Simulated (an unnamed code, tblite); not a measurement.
Cost and result up the ladder for Cd7H20S7 (34 atoms). Charge 0, multiplicity 1. Geometry: r2SCAN-D4/def2-SVP.

```xyz
34

Cd    3.412   -0.086   -1.370
Cd   -0.656   -1.780    0.515
Cd    0.746    0.096   -3.548
Cd    2.379   -0.850    2.921
Cd    1.903    2.206    2.303
Cd   -1.779    1.993    0.739
Cd    0.360    3.009   -2.348
S    -0.653   -3.433    3.059
S     1.932   -1.654    0.373
S     2.111    2.064   -0.346
S    -3.563   -1.390   -2.949
S    -4.035    0.138    0.741
S    -0.793    0.591   -1.190
S    -0.270    0.329    2.264
H     2.339   -0.416   -2.835
H     5.077   -0.188   -1.077
H    -2.008   -2.599   -0.105
H    -0.444   -0.687   -4.488
H     2.191   -2.123    4.026
H     3.108    0.758    2.604
H     1.585    3.624    3.154
H    -2.342    3.490    1.242
H     1.096    2.000   -3.640
H    -0.459    4.387   -1.848
H    -0.111   -4.557    2.540
H     0.541   -3.003    3.560
H     2.376   -2.928    0.296
H     3.119    2.964   -0.412
H    -2.925   -2.241   -2.106
H    -2.424   -1.143   -3.648
H    -3.971   -0.220   -0.571
H    -4.974    1.085    0.512
H    -1.951    0.257   -1.823
H    -0.914    0.304    3.453
```

The unnamed code on 2 threads of AMD EPYC 7R13 on a shared host and a share (18 GiB) of an NVIDIA H100 80GB HBM3; xTB runs through tblite. Times are rough, summed over both states, and most runs start from the orbitals of an earlier one. PBE0-D4/def2-TZVP serves as the yardstick here, not as an exact answer. The other state is a triplet.

In the def2 sets Cd takes a core potential; there is no spin–orbit coupling. The xTB rows come from tblite. Single mean-field runs in def2-TZVP are fitted with def2-universal-jkfit. HOMO above LUMO, or a gap near zero within one spin, warns that the state may not be the lowest or that an electron is smeared out. In the singlet geometry the species has come apart into loosely held pieces. In the triplet geometry the species has come apart into loosely held pieces.

xTB has no spin-polarisation term.

```tsv
level	functions	wall time	vertical triplet (eV)	difference from PBE0-D4/def2-TZVP (eV)	remarks
GFN1-xTB	131	–	4.51	-0.38	–
GFN2-xTB	111	–	4.89	0.00	–
PBE0-D4/def2-TZVP (with forces)	659	27 s	4.90	0.00	–
PBE-D4/def2-TZVP	659	28 s	4.09	-0.81	gap within one spin near zero (triplet)
```
